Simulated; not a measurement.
Reactions of `NB(Cl)Cl`.

Program: an electronic-structure code. Geometries: PBE0-D4/def2-TZVP. ΔE: electronic, gas phase. CCSD(T)/CBS is the MP2 limit (def2-TZVPP, def2-QZVPP) plus CCSD(T) − MP2 in def2-TZVPP, frozen cores. This one scheme is used for every species. DFT in def2-TZVPP. def2 core potentials past Kr. For Br, Ge, In, Sn outer-core shells are correlated without core-valence functions, which leaves a few kJ/mol of doubt a bond. Scalar relativity is left out up to krypton. One conformer a species, not always the lowest.

```
                                                                           reaction  MP2/CBS(def2) (kJ/mol)  PBE-D4 (kJ/mol)  PBE0-D4 (kJ/mol)  B2PLYP (kJ/mol)  CCSD(T)/CBS(def2) (kJ/mol)
                              `NB(Cl)Cl` + `C#CN[SiH3]` → `C#CB(Cl)Cl` + `NN[SiH3]`                     218              207               216              213                         211
`NB(Cl)Cl` + `[CH3][In]([NH2])[GeH3]` → `Cl[B](Cl)[GeH3]` + `[CH3][In]([NH2])[NH2]`                     177              182               189              184                         175
                `NB(Cl)Cl` + `[CH3][AlH][SiH2]F` → `NB(F)Cl` + `[CH3][AlH][SiH2]Cl`                     -23              -29               -32              -27                         -26
                        `NB(Cl)Cl` + `C=CB1C[SiH2]1` → `C=CB(Cl)Cl` + `NB1C[SiH2]1`                      -2               -6                -6               -6                          -4
                                    `NB(Cl)Cl` + `O[SiH3]` → `[SiH3]OB(Cl)Cl` + NH₃                      -9               -6                -6               -8                         -11
                              `NB(Cl)Cl` + `B[O][GeH3]` → `NB(Cl)[O][GeH3]` + `BCl`                      16               19                16               16                          13
          `NB(Cl)Cl` + `F[SiH](F)[Si](F)(F)F` → `F[Si](F)(F)B(Cl)Cl` + `N[SiH](F)F`                      37               49                46               41                          37
                          `NB(Cl)Cl` + `[OH][Sn][Br]` → `NB(Cl)Br` + `[OH][Sn][Cl]`                      19               22                23               22                          20
                           `NB(Cl)Cl` + `[SH][Zn][Cl]` → `NB(S)Cl` + `[Cl][Zn][Cl]`                      -9               -4                -8               -8                         -12
                                                     `NB(Cl)Cl` + H₂ → `NBCl` + HCl                      64               59                56               52                          54
```

Largest T1 diagnostic: 0.017, for `[OH][Sn][Cl]`.

Wall-clock times of runs on species here (2 to 12 atoms): PBE-D4/def2-TZVPP single point (31 runs), 0.1 to 7 s each on 2 to 4 threads, plus one NVIDIA H100 GPU for one of the runs; CCSD(T)/def2-QZVPP single point (7 runs), 0.15 to 78 s each on 2 to 4 threads, plus one NVIDIA H100 GPU for 2 of the runs; PBE0-D4/def2-TZVP relaxation (31 runs), 0.15 s to 7.7 min each on 2 to 4 threads, plus one NVIDIA H100 GPU for one of the runs; PBE0-D4/def2-TZVP vibrational analysis (30 runs), 0.15 s to 5.8 min each on 2 to 4 threads, plus one NVIDIA H100 GPU for one of the runs. They ran on various AMD EPYC, Arm Neoverse and Intel Xeon processors (where recorded). Some hosts and some GPUs were shared, so the times are rough. The program was a development build.
